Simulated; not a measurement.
C2H8GaN, charge -2, singlet, geometry from GFN2-xTB of the parent state (such geometries of metal compounds can be far from the true shape) (a state made from the parent by changing its charge) (a gas-phase anion, which may not be bound at this level); the program with BLYP/6-31G.

The program was given this input:
Input:
```yaml
crystal:
  periodic: [false, false, false]
  atoms:
    - {symbol: Ga, position_ang: [-0.16656750, 0.18406714, 0.35077608]}
    - {symbol: C, position_ang: [-1.28147702, -1.40896324, -0.47344622]}
    - {symbol: H, position_ang: [-0.74133276, -1.79709385, -1.34522646]}
    - {symbol: H, position_ang: [-2.27940183, -1.11347452, -0.82164914]}
    - {symbol: H, position_ang: [-1.42687604, -2.25388105, 0.21182952]}
    - {symbol: C, position_ang: [0.24596728, 1.48062425, -1.26442240]}
    - {symbol: H, position_ang: [0.67992935, 0.89162038, -2.08121695]}
    - {symbol: H, position_ang: [0.96653338, 2.27392132, -1.02758056]}
    - {symbol: H, position_ang: [-0.64524762, 1.97798458, -1.66788430]}
    - {symbol: N, position_ang: [1.55313057, -0.65612268, 0.60228937]}
    - {symbol: H, position_ang: [2.34465605, -0.06289626, 0.84329730]}
    - {symbol: H, position_ang: [1.60647643, -1.45936919, 1.22555838]}
basis:
  gaussian:
    orbitals: 6-31G
hamiltonian:
  xc: blyp
total_charge: -2
```

The log (banner, timings and long lists left out):

```
Functional definition: BLYP
893 factors; integrals over basis functions are off by at most 2.4e-4 eV
mean field evaluation 1: about -56051.4195 eV, gradient 4.8e1 eV
mean field evaluation 2: about -56041.6065 eV, gradient 7.9e1 eV
mean field evaluation 4: about -56056.1524 eV, gradient 3.6e0 eV
mean field evaluation 8: about -56056.1729 eV, gradient 3.0e-1 eV
mean field evaluation 16: about -56056.1732 eV, gradient 2.3e-5 eV
mean field -56056.17315247 eV, -2060.0263671145 hartree, gradient 2.3e-5 eV, S^2 0.000000; 1 other end points of the search recorded, 0 dependent functions left out
reference -56056.17353841 eV, -2060.0263812974 hartree; 30, 30 occupied and 42, 42 virtual orbitals, 893 factors
Total energy: -56056.17353841 eV, -2060.0263812974 hartree
```
